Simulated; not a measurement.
Basis-set extrapolation for C2H8O2Si (`C[SiH2]C(O)O`) (PBE0-D4/def2-TZVP geometry, frozen core, the Gaussian-basis code of the program). Multiplicity 1, RHF reference.

```
                      def2-TZVPP   def2-QZVPP
                 HF  -519.156468  -519.176380
    MP2 correlation    -0.958338    -1.029497
CCSD(T) correlation    -1.039407      not run
```

Energies in hartree. Use E(X) = E(∞) + A·exp(−7.88·√X) for Hartree–Fock and E(X) = E(∞) + B·X^(−2.97) for correlation, with X = 3 and 4, and add CCSD(T) minus MP2 of the smaller set to the MP2 limit.

What is the CCSD(T) energy at the basis-set limit?

HF limit: -519.176380 + (-0.019912) × 0.13774 = -519.17912. MP2 limit: -1.029497 + (-0.071159) × 0.74074 = -1.08221. Higher-order term: -1.039407 − (-0.958338) = -0.08107. Total: -520.34240 hartree, 3.99 eV below CCSD(T)/def2-TZVPP.

Wall-clock times of runs on this molecule (13 atoms): PBE0-D4/def2-TZVPP single point, 2.5 s; CCSD(T)/def2-TZVPP single point, 2 min. They ran on 4 threads of Intel Xeon Platinum 8488C. The hosts were shared with other jobs. The program was a development build.
